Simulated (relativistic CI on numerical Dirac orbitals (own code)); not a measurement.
## Radial parameters of Rn⁴⁰⁺

Calculated at this level of theory: Dirac-Coulomb-Breit CI, separate exchange-only KLI orbitals for each configuration, model QED, unscaled Slater integrals (own radial code, finite nucleus).

Slater integrals F^k, G^k are unscaled and averaged over j, outside the closed core [Ar] 3d10; ζ comes from projecting the Hamiltonian with its Breit term on Σ l·s of the shell.

- 4s2 4p6 4d9 4f: ζ(4d) = 120440, F^2(4d,4f) = 285570, F^4(4d,4f) = 185560, G^1(4d,4f) = 289790, G^3(4d,4f) = 200930, G^5(4d,4f) = 147970, ζ(4f) = 23552 cm⁻¹; <r>(4d) = 0.3532, <r^2>(4d) = 0.1427, <r>(4f) = 0.3296, <r^2>(4f) = 0.1234 (bohr units).
- 4s2 4p5 4d10 4f: ζ(4p) = 1.0084e+06, F^2(4p,4f) = 290310, G^2(4p,4f) = 229220, G^4(4p,4f) = 168530, ζ(4f) = 23475 cm⁻¹; <r>(4p) = 0.35, <r^2>(4p) = 0.1389, <r>(4f) = 0.3297, <r^2>(4f) = 0.1235 (bohr units).
- 4s 4p6 4d10 4f: G^3(4s,4f) = 206590, ζ(4f) = 23711 cm⁻¹; <r>(4s) = 0.3355, <r^2>(4s) = 0.1268, <r>(4f) = 0.3295, <r^2>(4f) = 0.1233 (bohr units).

Averages of the first 10 configurations, taken without configuration mixing, which lowers the lowest level and can move excited configurations by several eV; other configurations of the list can lie among them:

| Configuration | Parity | States | Average energy above the lowest level (eV) |
| --- | --- | --- | --- |
| 4s2 4p6 4d10 | even | 1 | 0.1 |
| 4s2 4p6 4d9 4f | odd | 140 | 282.3 |
| 4s2 4p5 4d10 4f | even | 84 | 601.3 |
| 4s 4p6 4d10 4f | odd | 28 | 871.4 |
| 4s2 4p6 4d9 5s | even | 20 | 627.7 |
| 4s2 4p6 4d9 5p | odd | 60 | 740.3 |
| 4s2 4p6 4d9 5d | even | 100 | 873.9 |
| 4s2 4p5 4d10 5s | odd | 12 | 947.7 |
| 4p6 4d10 4f2 | even | 91 | 1746.1 |
| 4p6 4d9 4f3 | odd | 3640 | 2029.2 |

Cost: the run behind this took 3 s (wall time) on one thread of Arm Neoverse N1. The host was shared with other jobs, which can slow a run.
